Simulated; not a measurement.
Cl3+, configuration [Ne] 3s2 3p1.5 3d0.5 (fractional occupations, a model configuration). All-electron calculation, scalar-relativistic Kohn-Sham, LDA (Slater exchange, Perdew-Wang correlation), spin-polarised, spherical densities, finite nucleus; open shells are filled with parallel spins first; Fermi nuclear charge, rms radius 3.3654 fm. Program: a radial shooting solver on a logarithmic mesh with Libxc functionals.

Normalised radial functions P(r) = r R(r), r in bohr:

r         2s down  3s down   3d up
0.004819   0.1731   0.0626  0.0000
0.006176   0.2162   0.0782  0.0000
0.007851   0.2664   0.0963  0.0000
0.01006    0.3277   0.1185  0.0000
0.01279    0.3961   0.1432  0.0000
0.01639    0.4748   0.1716  0.0001
0.02083    0.5553   0.2006  0.0002
0.0267     0.6362   0.2295  0.0003
0.03394    0.7014   0.2526  0.0006
0.04349    0.7383   0.2650  0.0012
0.05529    0.7228   0.2577  0.0024
0.07085    0.6271   0.2204  0.0046
0.09007    0.4333   0.1465  0.0085
0.1154     0.1146   0.0265  0.0159
0.1467    -0.2971  -0.1261  0.0284
0.188     -0.7784  -0.2976  0.0499
0.239     -1.2095  -0.4347  0.0832
0.3063    -1.5041  -0.4871  0.1355
0.3894    -1.5549  -0.3986  0.2079
0.499     -1.3485  -0.1422  0.3080
0.6344    -0.9768   0.2265  0.4267
0.8129    -0.5619   0.6229  0.5603
1.033     -0.2556   0.8859  0.6772
1.324     -0.0824   0.9301  0.7478
1.684     -0.0188   0.7552  0.7314
2.157     -0.0025   0.4640  0.6126
2.743     -0.0002   0.2146  0.4275
3.514     0.0000   0.0666  0.2304
4.468     0.0000   0.0137  0.0939
5.725     0.0000   0.0015  0.0252

2s down: eigenvalue -297.29 eV, 1 radial node at r = 0.124 bohr, <r> = 0.444 bohr, 90 % of the charge inside 0.695 bohr. 3s down: eigenvalue -57.782 eV, 2 radial nodes at r = 0.121, 0.551 bohr, <r> = 1.40 bohr, 90 % of the charge inside 2.08 bohr. 3d up: eigenvalue -27.530 eV, 0 radial nodes, <r> = 1.77 bohr, 90 % of the charge inside 2.80 bohr.

The run behind this took 0.17 s of wall time on one thread of Arm Neoverse N1. The host was shared, so the time is rough.
